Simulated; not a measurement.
Reaction (substitution at a C–C bond): `C[CH2][Mg][NH2]` + `[OH][Ge]([F])([F])[F]` → `C[O][Ge]([F])([F])[F]` + `[CH3][Mg][NH2]`

Isolated molecules relaxed with PBE0-D4/def2-TZVP; ΔE leaves out vibrations. CCSD(T)/CBS adds triple-zeta CCSD(T) − MP2 to the extrapolated MP2 energy (def2 sets, frozen cores). DFT in def2-TZVPP. HSE06 is defined as in plane-wave codes. For Ge, Mg outer-core shells are correlated without core-valence functions, which leaves a few kJ/mol of doubt a bond. Scalar relativity is left out up to krypton. Each species was taken in one conformer, which may not be the lowest.

`C[CH2][Mg][NH2]`:

Cartesian coordinates in Å:
```
C 0.776 1.502 0.923
C 0.538 -0.008 1.002
Mg -0.488 -0.886 -0.601
N -1.414 -1.687 -2.046
H -0.162 2.063 0.863
H 1.317 1.889 1.795
H 1.362 1.780 0.042
H -0.011 -0.246 1.922
H 1.499 -0.526 1.109
H -2.413 -1.812 -2.125
H -1.004 -2.069 -2.885
```

`[OH][Ge]([F])([F])[F]`:

Z-matrix (Å, degrees):
```
Ge
F 1 1.694
F 1 1.703 2 108.5
O 1 1.728 2 108.1 3 122.5
F 1 1.704 2 108.6 3 -115.0
H 4 0.962 1 113.9 2 179.0
```

`C[O][Ge]([F])([F])[F]`:

Cartesian coordinates in Å:
```
C -0.362 1.202 0.682
O -0.542 0.446 -0.512
Ge 0.260 -1.066 -0.719
F 1.958 -0.919 -0.670
F -0.177 -1.711 -2.226
F -0.153 -2.195 0.490
H -0.970 2.100 0.578
H 0.683 1.496 0.814
H -0.698 0.646 1.562
```

`[CH3][Mg][NH2]`:

Cartesian coordinates in Å:
```
C -1.477 0.336 -0.871
Mg 0.281 -0.063 0.164
N 1.881 -0.427 1.107
H -2.234 -0.436 -0.696
H -1.312 0.384 -1.952
H -1.919 1.291 -0.568
H 2.699 0.162 1.155
H 2.080 -1.248 1.661
```

**Question.** Is it downhill or uphill in electronic energy at CCSD(T)/CBS, and by how much? (Estimate.)

**Answer.** The program gave: Uphill: ΔE = +7.5 kcal/mol.

**Question.** What do these levels give: BLYP-D4, r2SCAN-D4, HSE06-D4, BHLYP-D4, CAM-B3LYP-D4, ωB97X-V, revPBE, CAM-B3LYP, CCSD/def2-SVP, CCSD(T)/def2-SVP, SCS-MP2/def2-QZVPP, HF/CBS(def2)? (An estimate is asked.)

**Answer.** The calculation gave: BLYP-D4 5.5, r2SCAN-D4 6.6, HSE06-D4 7.6, BHLYP-D4 5.8, CAM-B3LYP-D4 5.8, ωB97X-V 6.3, revPBE 7.3, CAM-B3LYP 6.0, CCSD/def2-SVP 6.5, CCSD(T)/def2-SVP 6.5, SCS-MP2/def2-QZVPP 7.6, HF/CBS(def2) 5.0 kcal/mol.

Largest T1 diagnostic among the species: 0.012.

At CCSD(T), def2-SVP lies −1.0 kcal/mol from the extrapolated value and def2-TZVPP −0.2 kcal/mol. Leaving LDA and LC-ωPBE aside and taking each functional with its dispersion term where it has one, the values, not all of them listed here, spread over 2.6 kcal/mol, from BLYP-D4 to PBE-QIDH.

Wall-clock times of runs on species here (6 to 11 atoms): BLYP-D4/def2-TZVPP single point (4 runs), 1.4 to 12 s each on 2 to 4 threads; PBE0-D4/def2-TZVPP single point (4 runs), 1.8 to 24 s each on 2 to 4 threads; CAM-B3LYP-D4/def2-TZVPP single point (4 runs), 2.1 to 15 s each on 2 to 4 threads; CCSD(T)/def2-SVP single point (4 runs), 2.1 to 39 s each on 2 to 4 threads; MP2/def2-QZVPP single point (4 runs), 10 s to 1.8 min each on 2 to 4 threads, plus one NVIDIA H100 GPU for one of the runs; CCSD(T)/def2-TZVPP single point (4 runs), 47 s to 1.7 min each on 2 to 4 threads, plus one NVIDIA H100 GPU for one of the runs. They ran on Arm Neoverse V1 or Arm Neoverse V2 (where recorded). Some hosts and some GPUs were shared, and the program was a development build.
